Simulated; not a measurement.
Am LXXI, 25 electrons, occupied as [Ar] 3d7.

Method: scalar-relativistic Kohn-Sham, LB94 model potential, spin-polarised, spherical densities, finite nucleus; open shells are filled with parallel spins first (spin-orbit coupling, left out, can overturn this in heavy ions); Fermi nuclear charge, rms radius 5.9048 fm; computed with a radial shooting solver on a logarithmic mesh with Libxc functionals.

Energy parts (eV):
kinetic: 844010.23
electron-nucleus: -1612097.18
Hartree: 87160.49
(The LB94 potential has no energy functional, so no total or exchange-correlation energy is given.)

Orbitals (lengths in bohr, moments of r in powers of bohr):
| orbital | occ. | eigenvalue (eV) | <r^4> |
|---|---|---|---|
| 1s up | 1 | -130953.4 | 1.638e-07 |
| 1s down | 1 | -130954.0 | 1.638e-07 |
| 2s up | 1 | -28895.98 | 0.00002167 |
| 2s down | 1 | -28894.76 | 0.00002163 |
| 2p up | 3 | -24660.79 | 0.00002019 |
| 2p down | 3 | -24659.87 | 0.00002014 |
| 3s up | 1 | -10762.28 | 0.0006812 |
| 3s down | 1 | -10741.10 | 0.0006830 |
| 3p up | 3 | -9572.164 | 0.0007926 |
| 3p down | 3 | -9551.719 | 0.0007952 |
| 3d up | 5 | -8673.105 | 0.0005724 |
| 3d down | 2 | -8652.470 | 0.0005740 |
| 4s up | 0 | -5524.543 | 0.008478 |
| 4s down | 0 | -5516.256 | 0.008512 |
| 4p up | 0 | -5061.534 | 0.01015 |
| 4p down | 0 | -5053.785 | 0.01020 |

The highest occupied level is 3d down at -8652.5 eV. Spin moment in Bohr magnetons: 3. For comparison, the ionisation energy in NIST's Atomic Spectra Database is 8590 eV (theoretical). In exact Kohn-Sham theory the highest level is minus the ionisation energy; the functional's error, spin-orbit coupling or QED terms that a run lacks, the filling of open shells and the uncertainty of a tabulated value can all part the two.

The run behind this needed 0.18 s of wall time on one thread (processor not recorded).
